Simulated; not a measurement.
Spin states of [W(O)2Cl]+ ([O]=[W+](=[O])[Cl]). Each multiplicity (1, 3) was relaxed separately from this start (or a copy with other small noise):

```xyz
4

W      0.2427     0.2503     0.3567
O      1.5267    -0.5097    -0.4878
O     -0.7109    -0.8488     1.2790
Cl    -1.0585     1.1081    -1.1478
```

Charge 1. Energies are electronic, without zero-point terms. Only these multiplicities were tried. The multiplicity alone is fixed; the spatial state is the one that the search reached.

Question: What spin state does B3LYP (VWN5)/def2-TZVP with def2 ECPs (unrestricted) prefer here?

Answer: Singlet < triplet. The singlet lies lowest; the triplet follows 43.9 kcal/mol above it.

```csv
state,ΔE (kcal/mol),<S²>,point group,bonding,Hessian
singlet,0.0,0.00,Cs,"same bonds, pyramidal, angles summing to 316°",minimum
triplet,43.9,2.02,C1,"same bonds, pyramidal, angles summing to 344°",minimum
```

- singlet: distances W1–O2 1.683 Å, W1–O3 1.683 Å, W1–Cl4 2.211 Å; angles at W1 104, 106, 106°.
- triplet: distances W1–O2 1.830 Å, W1–O3 1.683 Å, W1–Cl4 2.206 Å; angles at W1 107, 115, 122°.

Spin–orbit coupling is left out, which matters for heavy atoms.
